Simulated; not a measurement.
Species: Ca+. Configuration: [Ar] 3d1 (not the ground configuration). Method: scalar-relativistic Kohn-Sham, SCAN, spin-polarised, spherical densities, finite nucleus; open shells are filled with parallel spins first; meta-GGA in the generalised Kohn-Sham scheme; Fermi nuclear charge, rms radius 3.4776 fm; computed with a radial shooting solver on a logarithmic mesh with Libxc functionals.

Normalised radial functions P(r) = r R(r), r in bohr:

| r | 3s up |
|---|---|
| 0.004819 | 0.0799 |
| 0.007132 | 0.1123 |
| 0.01056 | 0.1540 |
| 0.01562 | 0.2035 |
| 0.02312 | 0.2536 |
| 0.03421 | 0.2867 |
| 0.05063 | 0.2707 |
| 0.07494 | 0.1631 |
| 0.1118 | -0.0677 |
| 0.1654 | -0.3577 |
| 0.2448 | -0.5218 |
| 0.3624 | -0.3087 |
| 0.5363 | 0.3069 |
| 0.7936 | 0.9114 |
| 1.175 | 0.9735 |
| 1.738 | 0.5512 |
| 2.572 | 0.1593 |
| 3.807 | 0.0194 |
| 5.68 | 0.0007 |
| 8.405 | 0.0000 |

3s up: eigenvalue -52.179 eV, 2 radial nodes at r = 0.101, 0.451 bohr, <r> = 1.17 bohr, 90 % of the charge inside 1.75 bohr.

Timing: the run behind this needed 0.24 s on one thread (processor not recorded).
